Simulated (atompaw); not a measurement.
# Pseudopotential generation for Ni (Z = 28): PAW (atompaw), PBE, scalar-relativistic.

atompaw 4.2.0.5 input, output lines left out:

```
Ni 28
GGA-PBE scalarrelativistic loggrid 1500 logderivrange -8 5 326
4 4 3 0 0 0
4 0 0.5
4 1 0
3 2 8
0 0 0
c
c
c
v
c
v
v
v
2
2.05 1.65 1.40 1.85
y
-0.95
n
n
y
3.7
n
modrrkj vanderbiltortho sinc
3 0 troulliermartins
2.05
2.05
1.35
2.05
1.35
1.35
```

**Question.** Does this generation succeed?

**Answer.** No. atompaw 4.2.0.5 stopped with "atompaw: The overlap operator has at least one negative eigenvalue!": the overlap operator built from these waves and projectors is not positive definite.

Timing: the atompaw run behind this lasted 1.8 s of wall time on one thread (processor not recorded).
